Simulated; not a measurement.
Consider the cleavage of the Si–Sb bond: `[SiH3][SbH][SiH3]` + `CN[SiH2]Cl` → `CN([SiH3])[SiH2]Cl` + `[SiH3][SbH2]`.

Calculated with an electronic-structure code (gas phase, PBE0-D4/def2-TZVP geometries, no zero-point term in ΔE). CBS: MP2 limit from def2 TZ/QZ plus the TZ coupled-cluster correction, frozen cores. Functionals use def2-TZVPP. B3LYP here is the variant with VWN-RPA as its local correlation; programs differ in this. def2 core potentials past Kr. For Sb outer-core shells are correlated without core-valence functions, which leaves a few kJ/mol of doubt a bond. One conformer a species, not always the lowest.

```json
{"level": "B3LYP-D4", "ΔE (kJ/mol)": "-10.5"}
{"level": "HF/def2-SVP", "ΔE (kJ/mol)": "-11.9"}
```

(1) What does CCSD(T)/CBS give? (Best estimate.)

(2) What do rigid-rotor, harmonic-oscillator terms from PBE0-D4/def2-TZVP frequencies (298.15 K, 1 bar) make of the CCSD(T)/CBS value? (An estimate is asked.)

Largest T1 diagnostic among the species: 0.014.

## Answers

(1) Computed: -8.4 kJ/mol. The listed levels differ from it by -2.1, -3.5 kJ/mol.

(2) The program gave: ΔZPE = -8.3 kJ/mol, ΔH = -17.5 kJ/mol, ΔS = -12 J/(mol·K), ΔG = -13.9 kJ/mol. Modes under 50 cm⁻¹ make the entropy rough.

The D4 term adds −3.6 kJ/mol with B3LYP and −2.0 kJ/mol with PBE0; it sums over pairs of atoms, weighted by their polarisabilities, and B3LYP, whose exchange is more repulsive, gets the larger term. Leaving LDA and LC-ωPBE aside and taking each functional with its dispersion term where it has one, the values, not all of them listed here, spread over 20.0 kJ/mol, from B97M-V to PBE-D4. LDA lies −8.1 kJ/mol from PBE without D4.

CCSD(T)/CBS has its own doubt, a few kJ/mol and more with outer-core shells, so smaller differences from it don't rank the levels.

Wall-clock times of runs on species here (7 to 13 atoms): PBE-D4/def2-TZVPP single point (4 runs), 1.3 to 3 s each; PBE0-D4/def2-TZVPP single point (4 runs), 1.7 to 3.6 s each; CCSD(T)/def2-SVP single point (4 runs), 2.1 to 3.8 s each; B97M-V/def2-TZVPP single point (4 runs), 4 to 10 s each; PBE0-D4/def2-TZVP relaxation (4 runs), 16 to 42 s each; PBE0-D4/def2-TZVP vibrational analysis (4 runs), 87 s to 2.5 min each. They ran on 2 to 4 threads of AMD EPYC 9R45 or Arm Neoverse V1 (where recorded). Some hosts were shared, so the times are rough. The program was a development build.
